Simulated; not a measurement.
Reactions of `[SiH3][N]([SiH3])[AlH][Cl]`.

Computed with an electronic-structure code on PBE0-D4/def2-TZVP structures; ΔE is electronic, products minus reactants. CCSD(T)/CBS adds triple-zeta CCSD(T) − MP2 to the extrapolated MP2 energy (def2 sets, frozen cores). This one scheme is used for every species, atoms too. Functionals use def2-TZVPP. No spin–orbit coupling; open shells (•) take unrestricted orbitals. Spin–orbit coupling would lower the free atoms: a little for Al, Cl, Si. For Br, Ga, Ge, Se outer-core shells are correlated without core-valence functions, so the limit isn't a true one: a few kJ/mol of doubt a bond, and 10 to 20 or more in all where bonds break to atoms. Scalar relativity is left out up to krypton. One conformer a species, not always the lowest.

```json
{"reaction": "`[SiH3][N]([SiH3])[AlH][Cl]` + `[SiH3]P` → `P[SiH2][AlH][Cl]` + `[SiH3]N[SiH3]`", "CCSD(T)/CBS(def2) (kJ/mol)": "99"}
{"reaction": "`[SiH3][N]([SiH3])[AlH][Cl]` + `C#C[SeH]` → `C#C[Se][SiH3]` + `[SiH3][NH][AlH][Cl]`", "CCSD(T)/CBS(def2) (kJ/mol)": "-9"}
{"reaction": "`[SiH3][N]([SiH3])[AlH][Cl]` + `C[Si](O)(O)Br` → `C[Si](O)(Br)O[SiH3]` + `[SiH3][NH][AlH][Cl]`", "CCSD(T)/CBS(def2) (kJ/mol)": "?"}
{"reaction": "`[SiH3][N]([SiH3])[AlH][Cl]` + `[GaH2][GeH3]` → `[SiH3][GeH2][GaH2]` + `[SiH3][NH][AlH][Cl]`", "CCSD(T)/CBS(def2) (kJ/mol)": "?"}
{"reaction": "`[SiH3][N]([SiH3])[AlH][Cl]` + H₂O → `[OH][AlH][Cl]` + `[SiH3]N[SiH3]`", "CCSD(T)/CBS(def2) (kJ/mol)": "-30"}
{"reaction": "`[SiH3][N]([SiH3])[AlH][Cl]` + `N[SiH](O)F` → `O[SiH](F)N[SiH3]` + `[SiH3][NH][AlH][Cl]`", "CCSD(T)/CBS(def2) (kJ/mol)": "4"}
{"reaction": "`[SiH3][N]([SiH3])[AlH][Cl]` → Al• + Cl• + 7 H• + N• + 2 Si•", "CCSD(T)/CBS(def2) (kJ/mol)": "?"}
{"reaction": "`[SiH3][N]([SiH3])[AlH][Cl]` + `C=[C]([AlH2])BO` → `[AlH2][N]([SiH3])[SiH3]` + `OB/[C]([AlH2])=C\\Cl`", "CCSD(T)/CBS(def2) (kJ/mol)": "208"}
{"reaction": "`[SiH3][N]([SiH3])[AlH][Cl]` → `[NH2][AlH][SiH]([SiH3])Cl`", "CCSD(T)/CBS(def2) (kJ/mol)": "174"}
{"reaction": "`[SiH3][N]([SiH3])[AlH][Cl]` + CH₄ → `[CH3][AlH][N]([SiH3])[SiH3]` + HCl", "CCSD(T)/CBS(def2) (kJ/mol)": "174"}
```

**Question.** Fill in the missing values. (Best estimate.)

**Answer.** Computed: `[SiH3][N]([SiH3])[AlH][Cl]` + `C[Si](O)(O)Br` → `C[Si](O)(Br)O[SiH3]` + `[SiH3][NH][AlH][Cl]`: -49.4 kJ/mol; `[SiH3][N]([SiH3])[AlH][Cl]` + `[GaH2][GeH3]` → `[SiH3][GeH2][GaH2]` + `[SiH3][NH][AlH][Cl]`: +28.9 kJ/mol; `[SiH3][N]([SiH3])[AlH][Cl]` → Al• + Cl• + 7 H• + N• + 2 Si•: +3784.5 kJ/mol.

Largest T1 diagnostic: 0.018, for Al•.

Wall-clock times of runs on species here (2 to 15 atoms): PBE0-D4/def2-TZVPP single point (22 runs), 0.2 to 14 s each on 2 to 4 threads, plus one NVIDIA H100 GPU for 3 of the runs; CCSD(T)/def2-TZVPP single point (22 runs), 0.25 s to 4.1 min each on 2 to 4 threads, plus one NVIDIA H100 GPU for 7 of the runs; PBE0-D4/def2-TZVP relaxation (22 runs), 0.65 s to 2.3 min each on 2 to 4 threads, plus one NVIDIA H100 GPU for 5 of the runs; PBE0-D4/def2-TZVP vibrational analysis (17 runs), 0.8 s to 3.2 min each on 2 to 4 threads, plus one NVIDIA H100 GPU for 3 of the runs. They ran on various AMD EPYC, Arm Neoverse and Intel Xeon processors (where recorded). Some hosts and some GPUs were shared with other jobs. The program was a development build.
